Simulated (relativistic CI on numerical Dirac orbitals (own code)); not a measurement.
## Level scheme of Fm¹³⁺

Computed by Dirac-Coulomb-Breit CI, separate exchange-only KLI orbitals for each configuration, model QED (radiative potential, 1s self-energy scaled to tabulated hydrogen-like ionisation energies), unscaled Slater integrals (own radial code, finite nucleus).

Configurations in the expansion (outside the closed core [Xe] 4f14 5d10 6s2): 5f5 6p2, 5f6 7s. The list is cut by size and lacks configurations that can hold low levels.

```tsv
No.	Configuration	Term	J	E (eV)	%	Landé g	Lifetime (s)	jj configuration (%)
1	5f5 6p2	6H°	5/2	0.0000	33	0.517		5f5/2^5 6p1/2^2 (72)
2	5f5 6p2	6H°	7/2	1.6787	34	0.889	6.22e-03	5f5/2^4 5f7/2 6p1/2^2 (78)
3	5f5 6p2	6F°	5/2	2.4203	15	1.023	5.95e-03	5f5/2^4 5f7/2 6p1/2^2 (65)
4	5f5 6p2	6F°	3/2	2.6108	29	0.912	1.24e-02	5f5/2^4 5f7/2 6p1/2^2 (83)
5	5f5 6p2	6F°	1/2	2.8827	42	-0.483	8.39e-01	5f5/2^4 5f7/2 6p1/2^2 (65)
6	5f5 6p2	6H°	9/2	2.9165	27	1.058	1.21e-02	5f5/2^3 5f7/2^2 6p1/2^2 (50)
7	5f5 6p2	6H°	11/2	3.7300	19	1.124	4.89e-02	5f5/2^4 5f7/2 6p1/2^2 (45)
8	5f5 6p2	6F°	7/2	3.7863	20	1.271	9.25e-03	5f5/2^3 5f7/2^2 6p1/2^2 (47)
9	5f5 6p2	4M°	15/2	4.0438	16	1.031		5f5/2^4 5f7/2 6p1/2^2 (88)
10	5f5 6p2	6H°	13/2	4.2292	15	1.122	3.18e-01	5f5/2^4 5f7/2 6p1/2^2 (56)
11	5f5 6p2	6F°	9/2	4.7675	18	1.304	3.19e-02	5f5/2^4 5f7/2 6p1/2^2 (44)
12	5f5 6p2	6F°	5/2	5.1013	17	1.081	1.63e-03	5f5/2^3 5f7/2^2 6p1/2^2 (70)
13	5f5 6p2	6F°	11/2	5.5411	17	1.214	1.21e-02	5f5/2^4 5f7/2 6p1/2^2 (44)
14	5f5 6p2	6H°	15/2	5.6953	20	1.101	7.24e-03	5f5/2^3 5f7/2^2 6p1/2^2 (80)
15	5f5 6p2	4F°	3/2	5.7374	31	0.628	1.99e-03	5f5/2^3 5f7/2^2 6p1/2^2 (79)
16	5f5 6p2	4I°	9/2	5.7435	28	0.904	1.94e-03	5f5/2^3 5f7/2^2 6p1/2^2 (63)
17	5f5 6p2	4P°	5/2	5.8232	13	1.293	2.26e-03	5f5/2^3 5f7/2^2 6p1/2^2 (56)
18	5f5 6p2	4L°	13/2	5.9253	23	1.000	5.59e-03	5f5/2^3 5f7/2^2 6p1/2^2 (53)
19	5f5 6p2	4K°	11/2	5.9418	20	1.065	4.21e-03	5f5/2^3 5f7/2^2 6p1/2^2 (56)
20	5f5 6p2	4G°	7/2	6.5482	16	1.015	2.48e-03	5f5/2^3 5f7/2^2 6p1/2^2 (67)
21	5f5 6p2	4D°	1/2	6.5746	34	0.384	2.06e-03	5f5/2^3 5f7/2^2 6p1/2^2 (62)
22	5f5 6p2	6P°	3/2	6.6297	25	1.977	9.93e-03	5f5/2^3 5f7/2^2 6p1/2^2 (56)
23	5f5 6p2	4M°	17/2	6.6665	23	1.012	5.30e-03	5f5/2^3 5f7/2^2 6p1/2^2 (95)
24	5f5 6p2	4H°	7/2	7.1951	23	0.901	2.05e-03	5f5/2^3 5f7/2^2 6p1/2^2 (48)
25	5f5 6p2	4H°	9/2	7.4019	17	1.046	6.22e-03	5f5/2^3 5f7/2^2 6p1/2^2 (85)
26	5f5 6p2	4L°	15/2	7.4409	22	1.002	7.09e-03	5f5/2^3 5f7/2^2 6p1/2^2 (84)
27	5f5 6p2	4I°	9/2	7.4822	20	1.021	2.74e-03	5f5/2^4 5f7/2 6p1/2^2 (40)
28	5f5 6p2	4M°	19/2	7.6500	20	1.054	7.40e-02	5f5/2^3 5f7/2^2 6p1/2^2 (80)
29	5f5 6p2	4H°	11/2	7.7196	14	1.099	6.44e-03	5f5/2^3 5f7/2^2 6p1/2^2 (66)
30	5f5 6p2	4G°	5/2	7.8341	23	0.848	1.85e-03	5f5/2^3 5f7/2^2 6p1/2^2 (50)
31	5f5 6p2	4K°	13/2	7.9195	23	0.958	6.19e-03	5f5/2^3 5f7/2^2 6p1/2^2 (78)
32	5f5 6p2	4M°	21/2	7.9996	25	1.068	2.98e+00	5f5/2^3 5f7/2^2 6p1/2^2 (87)
33	5f5 6p2	2M°	17/2	8.1432	20	1.016	1.67e-01	5f5/2^3 5f7/2^2 6p1/2^2 (90)
34	5f5 6p2	4F°	5/2	8.1559	17	1.250	3.06e-03	5f5/2^3 5f7/2^2 6p1/2^2 (49)
35	5f5 6p2	6P°	7/2	8.1604	20	1.490	4.19e-03	5f5/2^3 5f7/2^2 6p1/2^2 (58)
36	5f5 6p2	4I°	13/2	8.2663	17	1.090	5.11e-03	5f5/2^3 5f7/2^2 6p1/2^2 (84)
37	5f5 6p2	4D°	3/2	8.3373	16	1.251	3.61e-03	5f5/2^4 5f7/2 6p1/2^2 (45)
38	5f5 6p2	6H°	15/2	8.3808	14	1.105	1.90e-03	5f5/2^2 5f7/2^3 6p1/2^2 (50)
39	5f5 6p2	4F°	9/2	8.6278	14	1.088	2.59e-03	5f5/2^3 5f7/2^2 6p1/2^2 (61)
40	5f5 6p2	4I°	11/2	8.6559	20	0.993	1.58e-03	5f5/2^2 5f7/2^3 6p1/2^2 (60)
41	5f5 6p2	4G°	5/2	8.7393	24	1.058	2.04e-03	5f5/2^3 5f7/2^2 6p1/2^2 (61)
42	5f5 6p2	4K°	11/2	8.7996	17	1.022	2.30e-03	5f5/2^3 5f7/2^2 6p1/2^2 (38)
43	5f5 6p2	4L°	13/2	8.8385	14	1.052	1.47e-03	5f5/2^2 5f7/2^3 6p1/2^2 (47)
44	5f5 6p2	4G°	7/2	8.9134	20	1.047	1.65e-03	5f5/2^3 5f7/2^2 6p1/2^2 (60)
45	5f5 6p2	4F°	3/2	9.2372	15	1.385	4.39e-03	5f5/2^3 5f7/2^2 6p1/2^2 (78)
46	5f5 6p2	4H°	7/2	9.2848	15	1.066	1.78e-03	5f5/2^2 5f7/2^3 6p1/2^2 (44)
47	5f5 6p2	4D°	7/2	9.3293	17	1.342	6.39e-03	5f5/2^3 5f7/2^2 6p1/2^2 (53)
48	5f5 6p2	2H°	11/2	9.3841	19	1.079	2.85e-03	5f5/2^3 5f7/2^2 6p1/2^2 (61)
49	5f5 6p2	4F°	9/2	9.4527	14	1.061	4.01e-03	5f5/2^3 5f7/2^2 6p1/2^2 (58)
50	5f5 6p2	4I°	15/2	9.5482	20	1.076	4.87e-03	5f5/2^3 5f7/2^2 6p1/2^2 (75)
51	5f5 6p2	4G°	5/2	9.6011	23	0.873	1.50e-03	5f5/2^2 5f7/2^3 6p1/2^2 (53)
52	5f5 6p2	4D°	3/2	9.6175	25	1.229	1.15e-03	5f5/2^2 5f7/2^3 6p1/2^2 (60)
53	5f5 6p2	4K°	17/2	9.7079	24	1.096	2.47e-03	5f5/2^2 5f7/2^3 6p1/2^2 (92)
54	5f5 6p2	4F°	5/2	9.8686	17	1.024	3.47e-03	5f5/2^3 5f7/2^2 6p1/2^2 (64)
55	5f5 6p2	4G°	9/2	9.9273	15	1.070	1.24e-03	5f5/2^2 5f7/2^3 6p1/2^2 (52)
56	5f5 6p2	4P°	1/2	10.0465	34	1.952	1.31e-03	5f5/2^2 5f7/2^3 6p1/2^2 (75)
57	5f5 6p2	4I°	11/2	10.0884	17	1.063	3.05e-03	5f5/2^3 5f7/2^2 6p1/2^2 (66)
58	5f5 6p2	4K°	15/2	10.1808	22	1.053	2.67e-03	5f5/2^2 5f7/2^3 6p1/2^2 (94)
59	5f5 6p2	4M°	19/2	10.2570	20	1.049	3.10e-03	5f5/2^2 5f7/2^3 6p1/2^2 (85)
60	5f5 6p2	4H°	13/2	10.2744	16	1.066	4.24e-03	5f5/2^3 5f7/2^2 6p1/2^2 (75)
61	5f5 6p2	4G°	7/2	10.4065	15	1.051	2.14e-03	5f5/2^3 5f7/2^2 6p1/2^2 (47)
62	5f5 6p2	4H°	9/2	10.4069	17	1.061	2.10e-03	5f5/2^2 5f7/2^3 6p1/2^2 (59)
63	5f5 6p2	4F°	9/2	10.6602	17	1.105	1.57e-03	5f5/2^2 5f7/2^3 6p1/2^2 (58)
64	5f5 6p2	4G°	11/2	10.6876	17	1.097	2.20e-03	5f5/2^3 5f7/2^2 6p1/2^2 (42)
65	5f5 6p2	4L°	19/2	10.7092	21	1.063	2.47e-03	5f5/2^2 5f7/2^3 6p1/2^2 (93)
66	5f5 6p2	2O°	21/2	10.7306	19	1.043	3.39e-03	5f5/2^2 5f7/2^3 6p1/2^2 (79)
67	5f5 6p2	4F°	7/2	10.7612	20	1.240	2.85e-03	5f5/2^2 5f7/2^3 6p1/2^2 (65)
68	5f5 6p2	4H°	13/2	11.0220	18	1.089	2.49e-03	5f5/2^2 5f7/2^3 6p1/2^2 (70)
69	5f5 6p2	2F°	5/2	11.0767	16	1.035	1.31e-03	5f5/2^2 5f7/2^3 6p1/2^2 (60)
70	5f5 6p2	2M°	17/2	11.0907	21	1.014	3.06e-03	5f5/2^2 5f7/2^3 6p1/2^2 (87)
```

Energies count from the lowest computed level; ° marks odd parity; lifetimes are radiative, by E1, M1, E2, M2 decay to levels of this space only; some are left blank where a channel outside the calculation adds to the decay or the decay crosses a small, uncertain gap. Filled j subshells are mostly left out of the jj labels.

The mean weight of the leading LS term, summed over parents, in these 70 levels is 20 %, and that of the leading jj configuration (from the same eigenvectors) 65 %, so jj coupling describes them better and the LS labels are nominal.

At this charge energies of transitions that change n are usually good to better than 1 %, and those within a shell (Δn = 0) to a few per cent. Terms inside the open d or f shell come out 10 to 20 % too wide with unscaled integrals. Levels and lines within the n = 5 or 6 shells can be off by up to 10 % or somewhat more, and those that change n by about 2 %, since core polarisation is missing.

LS names give the leading component of a level, which can be under half, so a name can repeat, a term be missing and a line seem to break the LS rules.

Run time: the calculation behind this took 7.2 s (wall time) on one thread (processor not recorded).
